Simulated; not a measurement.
Ideal-gas functions of CH3FGeTe, SMILES `[F][GeH]1[CH2][Te]1` at 298.15 K and 1 bar, from a frequency run at PBE0-D4/def2-TZVP.

Molar mass 234.24 g/mol, point group C1 (symmetry number 1), electronic degeneracy 1, moments of inertia 76.391, 428.678, 451.968 u Å². Harmonic wavenumbers (cm⁻¹, unscaled): 143, 192, 261, 414, 520, 655, 694, 722, 731, 859, 921, 1383, 2200, 3145, 3246.

Use S(trans) = R[1.5 ln M + 2.5 ln T − 1.1517]; rotational temperatures θ = 24.2544 K / I; S(rot) = R[ln(√π/σ · √(T³/θAθBθC)) + 1.5]; for each mode x = 1.438777 ν̃/T, S = R[x/(eˣ − 1) − ln(1 − e⁻ˣ)] and H = RT x/(eˣ − 1); 1 cm⁻¹ = 0.0119627 kJ/mol; R = 8.31446 J/(mol·K).

Q: By hand: the entropy, in J/(mol·K).

A: Translation 176.9. Rotation: θ = 0.3175, 0.0566, 0.0537 K, giving 117.2. Vibration, mode by mode: 11.56, 9.24, 6.92, 3.82, 2.55, 1.52, 1.31, 1.18, 1.14, 0.69, 0.54, 0.08, 0.00, 0.00, 0.00, in all 40.6. Electronic 0.0. Sum 334.7 J/(mol·K).

Q: By hand: H − E and G − E in kJ/mol, counted from the electronic energy.

A: Zero-point energy ½ × 16086 × 0.0119627 = 96.2; thermal vibration 7.3; translation, rotation and pV give 4 RT = 9.9. H − E = 113.4 kJ/mol, and G − E = 113.4 − 298.15 × 334.7/1000 = 13.6 kJ/mol.

Vibration gives 12 % of the entropy, 11.6 J/(mol·K) of it from the mode under 150 cm⁻¹: soft modes count most, and the harmonic formula is weakest for them. The sum counts one conformer and one mirror image; others add a mixing term.

Wall-clock times of runs on this molecule (7 atoms): PBE0-D4/def2-TZVP relaxation, 23 s; PBE0-D4/def2-TZVP vibrational analysis, 92 s. They ran on 4 threads of Arm Neoverse V2. The hosts were shared, so the times are rough. The program was a development build.
